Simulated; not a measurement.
A set of 12 reactions (group exchange), with CCSD(T)/CBS values in kJ/mol:

| reaction | ΔE |
| --- | --- |
| `N[Si](O)(Cl)Br` + `CC` → `CC[Si](N)(O)Br` + HCl | 96.9 |
| `ClBB[SeH]` + `O[SiH]1CN1` → `O[Si]1([SeH])CN1` + `BBCl` | 37.2 |
| `F[SiH2][SeH]` + `[InH3]` → `F[SiH2][InH2]` + H₂Se | 49.1 |
| `O[SiH2][SiH](F)Cl` + SiH₄ → `O[SiH2][SiH]([SiH3])Cl` + H–F | 125.9 |
| `C[O][GeH2][SeH]` + `BC` → `B[CH2][GeH2][SeH]` + CH₃OH | 23.9 |
| `ClC[SiH2][SbH2]` + Cl₂ → `[Cl][SbH2]` + `ClC[SiH2]Cl` | -294.6 |
| `CCCC(O)CCC` + `[SbH3]` → `CC[CH2][SbH2]` + `CCCCO` | -5.0 |
| `O[SiH2][SiH](Cl)Cl` + CH₄ → `C[SiH](Cl)[SiH2]O` + HCl | 98.0 |
| `NB[SiH2]N` + `FC1C=N1` → `B[SiH2]N` + `NC1=NC1F` | 149.1 |
| `C[CH]([GaH2])O[SiH2][GeH3]` + `CCl` → `ClC[SiH2][GeH3]` + `C[CH](O)[GaH2]` | 93.3 |
| `CO[SiH](F)[SiH3]` + `C=NC(=N)F` → `F[SiH](F)[SiH3]` + `C=NC(=N)OC` | -80.4 |
| `[SiH3][Al]([SiH3])[SiH3]` + `CF` → `F[CH2][Al]([SiH3])[SiH3]` + SiH₄ | 31.4 |

Calculated with an electronic-structure code (gas phase, PBE0-D4/def2-TZVP geometries, no zero-point term in ΔE). CCSD(T)/CBS is the MP2 limit (def2-TZVPP, def2-QZVPP) plus CCSD(T) − MP2 in def2-TZVPP, frozen cores. This one scheme is used for every species. Functionals use def2-TZVPP. B3LYP here is the variant with VWN-RPA as its local correlation; programs differ in this. def2 core potentials past Kr. For Br, Ga, Ge, In, Sb, Se outer-core shells are correlated without core-valence functions, which leaves a few kJ/mol of doubt a bond. Scalar relativity is left out up to krypton. Each species was taken in one conformer, which may not be the lowest. Close contacts that the SMILES don't draw, and that count in the energies: O···Ga 2.40 Å in `C[CH]([GaH2])O[SiH2][GeH3]`; Ga···O 2.32 Å in `C[CH](O)[GaH2]`.

Question: Give the mean, mean absolute and largest difference (level minus CCSD(T)/CBS, kJ/mol) for: PBE-D4, PBE0-D4, B3LYP-D4, ωB97M-V, B2PLYP, PBE, r2SCAN, PBE0, B3LYP, SCS-MP2/def2-TZVPP, HF/def2-QZVPP, MP2/def2-QZVPP, SCS-MP2/def2-QZVPP, HF/CBS(def2). (An estimate is asked.)

Answer: The calculation gave: 
```csv
level,mean,mean absolute,largest
PBE-D4,-0.9,7.9,20.9
PBE0-D4,-1.0,6.0,-15.5
B3LYP-D4,1.4,5.1,-12.4
ωB97M-V,0.8,4.9,9.9
B2PLYP,1.7,5.1,14.2
PBE,-0.7,7.9,-17.6
r2SCAN,0.7,5.3,-14.8
PBE0,-0.9,5.5,-15.6
B3LYP,1.8,6.3,15.7
SCS-MP2/def2-TZVPP,1.1,4.4,14.0
HF/def2-QZVPP,3.4,16.1,-40.2
MP2/def2-QZVPP,-0.7,3.9,-12.0
SCS-MP2/def2-QZVPP,0.7,5.2,13.2
HF/CBS(def2),3.4,16.1,-40.4
```

The largest T1 diagnostic in the set is 0.014, for `C=NC(=N)F` (customary mark 0.02).

CCSD(T)/CBS is a level of theory with its own doubt, and the functionals carry their triple-zeta basis error, so these figures describe this set and don't rank the functionals.

Wall-clock times of runs on species here (2 to 24 atoms): PBE-D4/def2-TZVPP single point (46 runs), 0.2 to 8.5 s each on 2 to 4 threads, plus one NVIDIA H100 GPU for 3 of the runs; B97M-V/def2-TZVPP single point (36 runs), 0.45 to 75 s each on 2 to 4 threads, plus one NVIDIA H100 GPU for 2 of the runs; MP2/def2-QZVPP single point (32 runs), 3.8 to 39 s each on 2 to 4 threads, plus one NVIDIA H100 GPU for 6 of the runs; PBE0-D4/def2-TZVP vibrational analysis (34 runs), 1.2 s to 4 min each on 2 to 4 threads, plus one NVIDIA H100 GPU for 2 of the runs. They ran on various AMD EPYC, Arm Neoverse and Intel Xeon processors (where recorded). Some hosts and some GPUs were shared, and the program was a development build.
